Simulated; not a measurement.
Values are calculated unless marked as measured or tabulated.
Task: Coherent X-ray form factor from a spherical all-electron density. Level of theory: scalar-relativistic Kohn-Sham, r2SCAN, spin-polarised, spherical densities, finite nucleus; meta-GGA in the generalised Kohn-Sham scheme; Fermi nuclear charge, rms radius of each element as measured or else 0.836 A^(1/3) + 0.57 fm (a radial shooting solver on a logarithmic mesh with Libxc functionals).

sin(theta)/lambda (1/angstrom),f0 (electrons)
0.05,98.063
0.1,95.416
0.15,91.485
0.2,86.801
0.25,81.851
0.3,76.990
0.4,68.254
0.5,61.080
0.6,55.217
0.8,46.202
1,39.588
1.25,33.347
1.5,28.337
2,20.619

The species is in the configuration that NIST lists as its ground one. Which atom or ion scatters so?

Result: The mendelevium ion Md2+, [Rn] 5f13. Extrapolating in s^2 from the first two rows gives f0(0) = 98.9, near the electron count 99; among species with that count, the fall with angle is slower the higher Z, and the table is that of Z = 101; from so few rows the species is fixed only to a neighbour or two.

Cost: the calculation behind this took 0.46 s of wall time on one thread (processor not recorded).
